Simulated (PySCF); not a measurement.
# Steps of a relaxation of [Er(NCS)2]+

[Er(NCS)2]+ (singlet in the valence; each metal's 4f electrons, 11 of them, lie in its core potential, out of spins and levels). PySCF 2.14.0, RKS PBE0, Er lcecp-1-SVP with ECP57, N def2-SVP, C def2-SVP, S def2-SVP; non-relativistic Hamiltonian with scalar-relativistic core potentials where named; density fitting; no spin-orbit coupling. Origin of the start: template. Columns: position (Å) and force (eV/Å). Energies are counted from the last step; some of the 16 steps are shown. Forces carry noise of the integration grid, about 0.01 to 0.03 eV/Å.

Run from Python with OMP_NUM_THREADS=2. Where DIIS fails, smearing, a level shift and second-order steps follow.
It took 110 s on 2 threads of Arm Neoverse V1, on a shared host, from the converged density of the start.

```xyz
7
step 0  E = 1.196 eV
Er    0.0000    0.0000   -0.6888     0.00    0.00    2.64
N     2.1073    0.0000    0.2543    -4.71    0.00   -2.23
C     3.1935    0.0000    0.7404     3.65    0.00    1.76
S     4.6631    0.0000    1.3981    -1.86    0.00   -0.85
N    -2.1073    0.0000    0.2543     4.71    0.00   -2.23
C    -3.1935    0.0000    0.7404    -3.65    0.00    1.76
S    -4.6631    0.0000    1.3981     1.86    0.00   -0.85
```

```xyz
7
step 5  E = 0.045 eV
Er    0.0000    0.0000   -0.8348     0.00    0.00    0.10
N     1.7969    0.0000    0.1905    -0.40    0.00   -0.18
C     2.8627    0.0000    0.7795     0.57    0.00    0.27
S     4.2507    0.0000    1.4958    -0.38    0.00   -0.14
N    -1.7969    0.0000    0.1905     0.40    0.00   -0.18
C    -2.8627    0.0000    0.7795    -0.57    0.00    0.27
S    -4.2507    0.0000    1.4958     0.38    0.00   -0.14
```

```xyz
7
step 10  E = 0.007 eV
Er    0.0000    0.0000   -1.0875     0.00    0.00    0.04
N     1.7064    0.0000    0.0514     0.34    0.00    0.10
C     2.6817    0.0000    0.7921    -0.20    0.00    0.04
S     3.9100    0.0000    1.7487    -0.13    0.00   -0.16
N    -1.7064    0.0000    0.0514    -0.34    0.00    0.10
C    -2.6817    0.0000    0.7921     0.20    0.00    0.04
S    -3.9100    0.0000    1.7487     0.13    0.00   -0.16
```

Problem. Where does the relaxation end?

Solution. It converges at step 15 in C2v:
```xyz
7
step 15  E = 0
Er    0.0000    0.0000   -1.1377
N     1.7045    0.0000    0.0043
C     2.6276    0.0000    0.8039
S     3.8118    0.0000    1.8091
N    -1.7045    0.0000    0.0043
C    -2.6276    0.0000    0.8039
S    -3.8118    0.0000    1.8091
```

Problem. How did the contacts change?

Solution. 
```
     contact  start (Å)  end (Å)
Er1–N2 (NCS)      2.309    2.052
Er1–N5 (NCS)      2.309    2.052
```


An lcecp potential fixes the number of 4f electrons, so in runs with it no electron can move into or out of that shell.
